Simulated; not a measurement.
Tc XXXVII, 7 electrons, occupied as [He] 2s2 2p3. Calculated with a radial shooting solver on a logarithmic mesh with Libxc functionals: scalar-relativistic Kohn-Sham, BLYP, spin-polarised, spherical densities, point nucleus; open shells are filled with parallel spins first (spin-orbit coupling, left out, can overturn this in heavy ions).

Normalised radial functions P(r) = r R(r), r in bohr:

r,1s down,2s up
0.00189,1.1161,0.3849
0.002081,1.2126,0.4180
0.00229,1.3164,0.4535
0.002521,1.4278,0.4916
0.002775,1.5470,0.5323
0.003055,1.6744,0.5756
0.003362,1.8101,0.6217
0.003701,1.9542,0.6705
0.004074,2.1066,0.7219
0.004485,2.2673,0.7758
0.004936,2.4359,0.8320
0.00539,2.5970,0.8854
0.005934,2.7793,0.9452
0.006531,2.9674,1.0063
0.00719,3.1600,1.0679
0.007914,3.3556,1.1293
0.008711,3.5522,1.1896
0.009589,3.7475,1.2474
0.01056,3.9386,1.3014
0.01162,4.1223,1.3499
0.01279,4.2948,1.3909
0.01408,4.4522,1.4223
0.0155,4.5899,1.4416
0.01706,4.7031,1.4459
0.01878,4.7871,1.4323
0.02067,4.8369,1.3978
0.02275,4.8479,1.3391
0.02504,4.8159,1.2530
0.02757,4.7375,1.1366
0.03035,4.6107,0.9875
0.0334,4.4346,0.8038
0.03677,4.2101,0.5846
0.04047,3.9404,0.3303
0.04455,3.6305,0.0428
0.04904,3.2877,-0.2739
0.05398,2.9214,-0.6140
0.05942,2.5424,-0.9690
0.06541,2.1625,-1.3283
0.072,1.7936,-1.6792
0.07925,1.4471,-2.0073
0.08724,1.1327,-2.2970
0.09603,0.8576,-2.5332
0.1057,0.6259,-2.7019
0.1154,0.4527,-2.7878
0.1271,0.3047,-2.8001
0.1399,0.1954,-2.7258
0.154,0.1189,-2.5694
0.1695,0.0682,-2.3421
0.1865,0.0367,-2.0604
0.2053,0.0184,-1.7452
0.226,0.0085,-1.4192
0.2488,0.0036,-1.1045
0.2739,0.0014,-0.8196
0.3015,0.0005,-0.5775
0.3318,0.0002,-0.3846
0.3653,0.0000,-0.2409
0.4021,0.0000,-0.1412
0.4426,0.0000,-0.0770
0.4872,0.0000,-0.0389

1s down: eigenvalue -23494 eV, 0 radial nodes, <r> = 0.0342 bohr, 90 % of the charge inside 0.0612 bohr. 2s up: eigenvalue -5275.7 eV, 1 radial node at r = 0.0452 bohr, <r> = 0.143 bohr, 90 % of the charge inside 0.219 bohr.

Time and hardware: the run behind this took 0.11 s of wall time on one thread (processor not recorded).
